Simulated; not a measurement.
The cadmium ion Cd+, configuration [Kr] 4d10 5s1.

Method: non-relativistic Kohn-Sham, LDA (Slater exchange, Perdew-Wang correlation), spin-polarised, spherical densities, point nucleus; open shells are filled with parallel spins first (spin-orbit coupling, left out, can overturn this in heavy ions); relativity is left out, which matters for an element this heavy; computed with a radial shooting solver on a logarithmic mesh with Libxc functionals.

Energy parts (hartree):
total: -5462.04554
kinetic: 5458.79451
electron-nucleus: -12993.51430
Hartree: 2218.45709
exchange-correlation: -145.78283

Orbitals (lengths in bohr, moments of r in powers of bohr):
orbital,occ.,eigenvalue (hartree),<r^4>,<r>
1s up,1,-941.7940,4.591e-06,0.03174
1s down,1,-941.7930,4.591e-06,0.03174
2s up,1,-137.1464,0.0008374,0.1375
2s down,1,-137.1462,0.0008374,0.1375
2p up,3,-127.9493,0.0005506,0.1173
2p down,3,-127.9489,0.0005506,0.1173
3s up,1,-25.69495,0.03802,0.3719
3s down,1,-25.69419,0.03802,0.3719
3p up,3,-21.95253,0.03744,0.3633
3p down,3,-21.95180,0.03744,0.3633
3d up,5,-14.99991,0.03298,0.3349
3d down,5,-14.99934,0.03298,0.3349
4s up,1,-3.91333,1.331,0.9099
4s down,1,-3.91197,1.326,0.9095
4p up,3,-2.71310,1.876,0.9739
4p down,3,-2.71107,1.862,0.9729
4d up,5,-0.78841,7.593,1.267
4d down,5,-0.78113,7.220,1.256
5s up,1,-0.48086,109.7,2.720
5s down,0,-0.44998,114.6,2.733
5p up,0,-0.28913,272.9,3.377
5p down,0,-0.26086,318.2,3.474
6s up,0,-0.12069,4330,6.914
6s down,0,-0.11561,4894,7.134

The highest occupied level is 5s up at -13.085 eV. Summed over all electrons, <r^2> = 38.75 bohr^2, which gives a Langevin (diamagnetic) susceptibility term of -30.7 x 10^-6 cm^3/mol. Virial ratio -V/T = 2.00060. Spin moment in Bohr magnetons: 1.

The run behind this needed 0.18 s (wall time) on one thread (processor not recorded).
